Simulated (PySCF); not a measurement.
In(H)2(Cl)(HOMe) (CH₆ClInO), SMILES CO.[Cl][InH2] (of its parts, which are bonded in the computed structure), neutral, multiplicity 1.

Geometry: PBE0-D3(BJ)/def2-SVP. The def2 effective core potentials stand for the cores of In; spin–orbit coupling is left out.

Two levels are set side by side: TDA-PBE/def2-SVPD (PySCF) and TDA-CAM-B3LYP/def2-SVPD (PySCF). Vertical, same geometry. The lowest singlet is HOMO→LUMO 97 % with PBE and HOMO→LUMO 92 % with the other functional; states are paired by order. Differences are taken from unrounded values.

```csv
quantity,TDA-CAM-B3LYP
lowest singlet excitation (eV),6.14
lowest triplet excitation (TDA) (eV),5.66
first bright state (f over 0.05) (eV),7.47
its oscillator strength,0.09
```

Task: What does TDA-PBE give, and how far is it from TDA-CAM-B3LYP? (The exact figures need the calculation; the answer reports its results.)

Result: 
| quantity | TDA-PBE | TDA-PBE minus TDA-CAM-B3LYP |
|---|---|---|
| lowest singlet excitation (eV) | 5.23 | -0.91 |
| lowest triplet excitation (TDA) (eV) | 5.01 | -0.65 |
| first bright state (f over 0.05) (eV) | 6.71 | -0.76 |
| its oscillator strength | 0.06 | -0.03 |

A lower first singlet is the usual sign of a functional without exact exchange. Differences between two approximate levels are no errors against the true value.

Rough cost on one machine, each run with all the roots and properties that it gave: TDA-CAM-B3LYP against TDA-PBE about 4 times.
